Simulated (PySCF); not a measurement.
## First hyperpolarisability: 3-methylvaleric acid, C$_{6}$H$_{12}$O$_{2}$

Geometry (Å), atoms numbered from 1 in this order:
```xyz
20

C    -2.382    0.561    0.146
C    -0.976    0.619   -0.429
C    -0.028   -0.465    0.093
C    -0.478   -1.869   -0.292
C     1.396   -0.216   -0.392
C     2.070    0.969    0.246
O     1.645    1.616    1.167
O     3.254    1.231   -0.327
H    -2.909   -0.365   -0.129
H    -2.993    1.402   -0.216
H    -2.361    0.619    1.247
H    -0.538    1.602   -0.194
H    -1.019    0.550   -1.532
H    -0.011   -0.386    1.194
H    -1.476   -2.100    0.106
H     0.215   -2.633    0.096
H    -0.521   -1.984   -1.388
H     1.434   -0.084   -1.487
H     2.044   -1.087   -0.187
H     3.627    1.986    0.154
```

Method used: PySCF, quadratic response CAM-B3LYP/aug-cc-pVDZ first hyperpolarisability, Taylor convention, gas phase. Geometry: PBE0-D3(BJ)/def2-SVP.

(1) Give β for the processes computed.

(2) Which lowest excitations, dipole and polarisabilities go with it?

## Answers

(1) In au, Taylor convention; the vector part is βᵢ = ⅓ Σⱼ (βᵢⱼⱼ + βⱼᵢⱼ + βⱼⱼᵢ); β∥ is 3/5 of the vector part along the dipole, the dipole points from − to +:
| process | λ (nm) | β vector norm | β∥ | β HRS | depolarisation ratio |
| --- | --- | --- | --- | --- | --- |
| static β(0;0,0) | ∞ | 45.5 | -26.8 | 29.9 | 2.25 |
| second harmonic β(−2ω;ω,ω) | 1907 | 47.0 | -27.6 | 31.0 | 2.25 |
| Pockels β(−ω;ω,0) | 1907 | 46.0 | -27.1 | – | – |
| second harmonic β(−2ω;ω,ω) | 1064 | 50.9 | -29.2 | 33.7 | 2.24 |
| Pockels β(−ω;ω,0) | 1064 | 47.1 | -27.6 | – | – |

(2) S1 5.93 eV (f = 0.000); S2 7.15 eV (f = 0.062); S3 7.96 eV (f = 0.004); dipole 1.45 D; isotropic α 81.9 au static, 82.1 au at 1907 nm, 82.5 au at 1064 nm, 82.6 au at 953.5 nm, 84.2 au at 532 nm.

The PySCF run behind this (20 atoms in its input) took 91 s (wall time) on one thread of Arm Neoverse V1, with a peak memory of 1.3 GiB. The host was shared with other jobs.
